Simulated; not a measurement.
Relaxation of Ge2H8Si (intended: SMILES [GeH3][SiH2][GeH3]; torsions set: H4-Ge1-Si2-Ge3 = -120 deg, Ge1-Si2-Ge3-H9 = 0 deg). Method: PBE-D3(BJ)/def2-TZVP, restricted as run.

Input:
```yaml
crystal:
  periodic: [false, false, false]
  atoms:
    - { symbol: Ge, position_ang: [1.5461, 0.8931, 0.7001] }
    - { symbol: Si, position_ang: [-0.0815, -0.7481, 0.6332] }
    - { symbol: Ge, position_ang: [-1.4853, -0.352, -1.1612] }
    - { symbol: H, position_ang: [2.9452, 0.2389, 0.5692] }
    - { symbol: H, position_ang: [1.3221, 1.8839, -0.4706] }
    - { symbol: H, position_ang: [1.4502, 1.6542, 2.0469] }
    - { symbol: H, position_ang: [-0.8593, -0.7193, 1.8807] }
    - { symbol: H, position_ang: [0.5547, -2.0645, 0.4776] }
    - { symbol: H, position_ang: [-1.0141, 0.922, -1.9078] }
    - { symbol: H, position_ang: [-2.9311, -0.1427, -0.6433] }
    - { symbol: H, position_ang: [-1.447, -1.5654, -2.1249] }
basis:
  gaussian: { orbitals: def2-TZVP }
hamiltonian:
  xc: pbe
  dispersion: d3bj
magnetization:
  spin_polarized: false
relax:
  f_tol: 0.004
  max_steps: 150
  escape_saddle: false
```

Output:

```
[...]
integrals: 0.12 GiB planned
1320 factors; their error is unknown
mean field: 0.73 GiB planned
mean field evaluation 1: about -121020.7269 eV, gradient 3.6e1 eV
mean field evaluation 2: about -121021.3731 eV, gradient 4.1e1 eV
mean field evaluation 4: about -121022.6761 eV, gradient 8.0e-1 eV
mean field evaluation 8: about -121022.6509 eV, gradient 7.0e-2 eV
mean field -121022.65090159 eV, -4447.5003885345 hartree, gradient 2.1e-5 eV, S^2 0.000000; 0 other end points of the search recorded, 0 dependent functions left out
the calculation of the forces begins
reference -121022.65094991 eV, -4447.5003903100 hartree; 43, 43 occupied and 138, 138 virtual orbitals, 1320 factors
relax step   1: F+E_penalty+E_count = -121022.89695244 eV  Δ(F+E_penalty+E_count) = +0.000e0 eV  max|allowed force component| = 5.514e-1 eV/Å  Δτ_max = 0.0000 Å  (24 SCF iters, accepted)
these checks for a lower state are left out or cut short: starts, cluster_reference, orbital_swaps, neighbouring_geometries, increment
integrals: 0.12 GiB planned
1320 factors; their error is unknown
mean field: 0.71 GiB planned
mean field evaluation 16: about -121022.7680 eV, gradient 6.1e0 eV
mean field -121022.76736334 eV, -4447.5046684245 hartree, gradient 8.6e-5 eV, S^2 0.000000; 0 other end points of the search recorded, 0 dependent functions left out
the calculation of the forces begins
reference -121022.76741293 eV, -4447.5046702469 hartree; 43, 43 occupied and 138, 138 virtual orbitals, 1320 factors
relax step   2: F+E_penalty+E_count = -121023.00311489 eV  Δ(F+E_penalty+E_count) = -1.062e-1 eV  max|allowed force component| = 2.137e-1 eV/Å  Δτ_max = 0.1570 Å  (24 SCF iters, accepted)
these checks for a lower state are left out or cut short: starts, cluster_reference, orbital_swaps, neighbouring_geometries, increment
integrals: 0.12 GiB planned
1320 factors; their error is unknown
mean field: 0.71 GiB planned
mean field -121022.77455539 eV, -4447.5049327275 hartree, gradient 7.6e-5 eV, S^2 0.000000; 0 other end points of the search recorded, 0 dependent functions left out
the calculation of the forces begins
reference -121022.77460464 eV, -4447.5049345375 hartree; 43, 43 occupied and 138, 138 virtual orbitals, 1320 factors
relax step   3: F+E_penalty+E_count = -121023.01121830 eV  Δ(F+E_penalty+E_count) = -8.103e-3 eV  max|allowed force component| = 1.762e-1 eV/Å  Δτ_max = 0.0496 Å  (23 SCF iters, accepted)
these checks for a lower state are left out or cut short: starts, cluster_reference, orbital_swaps, neighbouring_geometries, increment
integrals: 0.12 GiB planned
1320 factors; their error is unknown
mean field: 0.71 GiB planned
mean field -121022.77887156 eV, -4447.5050913441 hartree, gradient 7.7e-5 eV, S^2 0.000000; 0 other end points of the search recorded, 0 dependent functions left out
the calculation of the forces begins
reference -121022.77892087 eV, -4447.5050931560 hartree; 43, 43 occupied and 138, 138 virtual orbitals, 1320 factors
relax step   4: F+E_penalty+E_count = -121023.01567647 eV  Δ(F+E_penalty+E_count) = -4.458e-3 eV  max|allowed force component| = 6.729e-3 eV/Å  Δτ_max = 0.0175 Å  (24 SCF iters, accepted)
these checks for a lower state are left out or cut short: starts, cluster_reference, orbital_swaps, neighbouring_geometries, increment
integrals: 0.12 GiB planned
1320 factors; their error is unknown
mean field: 0.71 GiB planned
mean field evaluation 32: about -121022.7791 eV, gradient 1.7e-1 eV
mean field -121022.77913364 eV, -4447.5051009754 hartree, gradient 1.9e-5 eV, S^2 0.000000; 0 other end points of the search recorded, 0 dependent functions left out
the calculation of the forces begins
reference -121022.77918299 eV, -4447.5051027887 hartree; 43, 43 occupied and 138, 138 virtual orbitals, 1320 factors
relax step   5: F+E_penalty+E_count = -121023.01579366 eV  Δ(F+E_penalty+E_count) = -1.172e-4 eV  max|allowed force component| = 5.091e-3 eV/Å  Δτ_max = 0.0063 Å  (21 SCF iters, accepted)
these checks for a lower state are left out or cut short: starts, cluster_reference, orbital_swaps, neighbouring_geometries, increment
integrals: 0.12 GiB planned
1320 factors; their error is unknown
mean field: 0.71 GiB planned
mean field -121022.77953189 eV, -4447.5051156106 hartree, gradient 7.7e-5 eV, S^2 0.000000; 0 other end points of the search recorded, 0 dependent functions left out
the calculation of the forces begins
reference -121022.77958132 eV, -4447.5051174271 hartree; 43, 43 occupied and 138, 138 virtual orbitals, 1320 factors
relax step   6: F+E_penalty+E_count = -121023.01595618 eV  Δ(F+E_penalty+E_count) = -1.625e-4 eV  max|allowed force component| = 1.059e-2 eV/Å  Δτ_max = 0.0211 Å  (24 SCF iters, accepted)
these checks for a lower state are left out or cut short: starts, cluster_reference, orbital_swaps, neighbouring_geometries, increment
integrals: 0.12 GiB planned
1320 factors; their error is unknown
mean field: 0.71 GiB planned
mean field -121022.77993052 eV, -4447.5051302601 hartree, gradient 1.4e-5 eV, S^2 0.000000; 0 other end points of the search recorded, 0 dependent functions left out
the calculation of the forces begins
reference -121022.77998001 eV, -4447.5051320788 hartree; 43, 43 occupied and 138, 138 virtual orbitals, 1320 factors
relax step   7: F+E_penalty+E_count = -121023.01608549 eV  Δ(F+E_penalty+E_count) = -1.293e-4 eV  max|allowed force component| = 3.107e-3 eV/Å  Δτ_max = 0.0101 Å  (21 SCF iters, accepted)
integrals: 0.12 GiB planned
1320 factors; their error is unknown
mean field: 0.71 GiB planned
mean field evaluation 64: about -121022.7799 eV, gradient 2.3e-5 eV
mean field -121022.77993052 eV, -4447.5051302601 hartree, gradient 1.4e-5 eV, S^2 0.000000; 1 other end points of the search recorded, 0 dependent functions left out
the calculation of the forces begins
reference -121022.77998001 eV, -4447.5051320788 hartree; 43, 43 occupied and 138, 138 virtual orbitals, 1320 factors
Total energy: -121023.01613498 eV, -4447.5138106137 hartree
Atom 0 at     1.625435     0.928113     0.749612 Å, force    -0.003098    -0.002818    -0.000450 eV/Å
Atom 1 at    -0.081908    -0.752792     0.636958 Å, force     0.000058    -0.000181     0.000023 eV/Å
Atom 2 at    -1.566330    -0.383083    -1.210461 Å, force     0.002797    -0.000450     0.003107 eV/Å
Atom 3 at     3.032947     0.295785     0.627027 Å, force    -0.000361     0.001456    -0.000374 eV/Å
Atom 4 at     1.456393     1.950203    -0.401010 Å, force     0.001603    -0.000067     0.001640 eV/Å
Atom 5 at     1.555999     1.698715     2.090237 Å, force     0.000265     0.000456    -0.001273 eV/Å
Atom 6 at    -0.866297    -0.750846     1.912850 Å, force     0.001001    -0.000427    -0.001388 eV/Å
Atom 7 at     0.556578    -2.100558     0.498933 Å, force    -0.000855     0.001387     0.000520 eV/Å
Atom 8 at    -1.143297     0.878913    -2.001398 Å, force    -0.001669    -0.001509    -0.000480 eV/Å
Atom 9 at    -3.019879    -0.177200    -0.719816 Å, force     0.000684     0.000738    -0.001027 eV/Å
Atom 10 at    -1.549642    -1.587151    -2.183034 Å, force    -0.000425     0.001415    -0.000297 eV/Å
Dipole moment:    -0.002281    -0.020430     0.017385 e Å
```

Vibrations at the relaxed geometry, end of the output:

```
Atom 3 at     3.032947     0.295785     0.627027 Å, force    -0.000361     0.001456    -0.000374 eV/Å
Atom 4 at     1.456393     1.950203    -0.401010 Å, force     0.001603    -0.000067     0.001639 eV/Å
Atom 5 at     1.555999     1.698715     2.090237 Å, force     0.000265     0.000455    -0.001274 eV/Å
Atom 6 at    -0.866297    -0.750846     1.912850 Å, force     0.001001    -0.000427    -0.001388 eV/Å
Atom 7 at     0.556578    -2.100558     0.498933 Å, force    -0.000855     0.001388     0.000519 eV/Å
Atom 8 at    -1.143297     0.878914    -2.001398 Å, force    -0.001669    -0.001510    -0.000479 eV/Å
Atom 9 at    -3.019879    -0.177200    -0.719816 Å, force     0.000684     0.000737    -0.001027 eV/Å
Atom 10 at    -1.549642    -1.587151    -2.183034 Å, force    -0.000424     0.001416    -0.000298 eV/Å
Dipole moment:    -0.002281    -0.020431     0.017385 e Å
Vibrations: -84.71 -82.58 77.39 295.82 321.11 378.41 400.91 430.84 485.18 504.28 647.61 664.88 771.73 778.96 848.83 851.63 853.92 855.10 892.18 2068.85 2072.02 2082.05 2085.81 2086.22 2086.41 2145.94 2159.20 cm⁻¹, zero-point energy 1.664195 eV
```

Outcome: the intended bonds are there; saddle of order 2, 85i, 83i cm⁻¹. The symmetry of the start probably held the run here. Following the imaginary modes down leads 1.51 kcal/mol lower, to a minimum (same bonds; C2v). Bonds are judged by distance (1.2 times the sum of covalent radii, 1.32 for bridging hydrogen, 1.5 where pieces are held stiffly; atoms across a flat four-ring of two O, N, S or halogen bridges, and doubly bridged s-block atoms, are not joined).
